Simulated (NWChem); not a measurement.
```
         SMILES  formula       geometry optimised at
-  ------------  -------  --------------------------
A  [SnH3][CH]=C   C2H6Sn               PBE0/def2-SVP
B      C[SiH2]C   C2H8Si               PBE0/def2-SVP
C     ClC(Cl)Br  CHBrCl2  B3LYP/6-31G* (spherical d)
D  [GeH3][CH]=C   C2H6Ge               PBE0/def2-SVP
```

### Question
Rank by lowest singlet excitation energy, lowest first, as NWChem gives it at PBE0/def2-SVPD, TDA; def2 core potentials past Kr.

### Answer
C (5.35 eV), A (6.33 eV), D (6.73 eV), B (8.21 eV)
